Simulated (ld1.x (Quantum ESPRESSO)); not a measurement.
What the settings do to the TM potential of Fr

Base potential:

- Element: Fr
- Generator: ld1.x (Quantum ESPRESSO) 7.5
- Type: norm-conserving Troullier–Martins (Kleinman–Bylander form)
- Functional: PBE
- Relativity: scalar-relativistic
- Frozen core: [Rn]
- Valence charge: 1
- Reference configuration: 6d0 7s0.75 7p0 (charge +0.25)
- Partial waves: 7s (bound): rc 3.20 bohr; 7p (bound, empty): rc 3.50 bohr; 6d (bound, empty): rc 4.20 bohr; 5f channel at -0.15 Ry: rc 3.50 bohr
- Local potential: all-electron potential smoothed inside 2.85 bohr (lloc = -1)
- Core correction: a·sin(br)/r model core inside 2.60 bohr

All-electron outer shells of the reference configuration (PBE, scalar-relativistic, ld1.x):

```
shell  level (eV)  outermost node (bohr)  outermost maximum (bohr)
   6s      -29.65                   0.88                      1.58
   6p      -13.39                   1.01                      1.93
   7s       -3.06                   2.12                      4.47
   7p       -1.28                   2.79                      6.66
   6d       -1.05                   1.28                      3.89
```

Cutoffs, loose and tight: the cutoffs (Ry, on a coarse ladder) from which the occupation-weighted sum of valence levels, in a spherical-Bessel basis at the reference potential, stays within 10 and 1 mRy of its value at 400 Ry. They do not see the model core or the augmentation charge, which bear on the density cutoff. Test errors are all-electron minus pseudo excitation energies from the reference, over the configurations 6d0 7s1 7p0; 6d0 7s0.5 7p0; 6d0 7s0 7p1; 6d1 7s0 7p0; 6d0.5 7s0.5 7p0. A dash means not determined; rows that change the core or the reference have their own tests. The largest error is taken over the tests solved by every variant that gives reliable tests at all: 6d0 7s0 7p1; 6d0 7s0.5 7p0; 6d1 7s0 7p0.

For the base: The cutoffs count occupied waves only; the empty 7p level needs 25 Ry at the loose tolerance.

A true bound ghost makes a file unfit for plane-wave use even where its test errors are small: the radial tests pick states by their node count and pass the ghost by. Where a test does run into it, the solver fails or the error is huge.

| change | outcome | cutoff, loose | cutoff, tight | bound ghosts | largest test error (meV) |
| --- | --- | --- | --- | --- | --- |
| base | generated | 6 Ry | 8 Ry | p, s | -9.4 |
| wave 7p (bound): rc 3.50 bohr becomes 7p (bound): rc 4.32 bohr | generated | 6 Ry | 8 Ry | s, p | -11 |
| wave 5f channel at -0.15 Ry: rc 3.50 bohr becomes 5f channel at 0.92 Ry: rc 3.50 bohr | generated | 6 Ry | 8 Ry | p, s | -9.4 |
| core [Xe] 4f14 5d10, valence charge 9; reference 6s2 6p6 6d0 7s0.5 7p0.5; waves now 6p (bound): rc 3.25 bohr; 6d (bound): rc 4.20 bohr; 5f channel at -0.15 Ry: rc 4.10 bohr; 6s (bound): rc 2.85 bohr; local potential the s channel; core correction a·sin(br)/r model core inside 2.20 bohr | failed: run_pseudo: Errors in PS-KS equation | – | – | – | – |
| local potential the d channel | generated | 6 Ry | 8 Ry | p, s | -7.8 |
| reference 7s1 7p0; wave 6d (bound): rc 4.20 bohr becomes 6d channel at 0.4 Ry: rc 4.20 bohr | generated | 6 Ry | 8 Ry | p, s, d | -18 |
| functional Wu–Cohen | generated | 6 Ry | 8 Ry | p, s | -16 |
| all radii but the core radius scaled by about 1.07 (s 3.42, p 3.76, d 4.50, f 3.76 bohr); local potential all-electron potential smoothed inside 3.06 bohr (lloc = -1) | generated | 6 Ry | 6 Ry | s, p | -9.9 |

Cost: 8 timed runs behind this (1 unconverged or failed) lasted 0.77 to 2.4 s of wall time each (median 1.6 s), on one thread (processor not recorded).
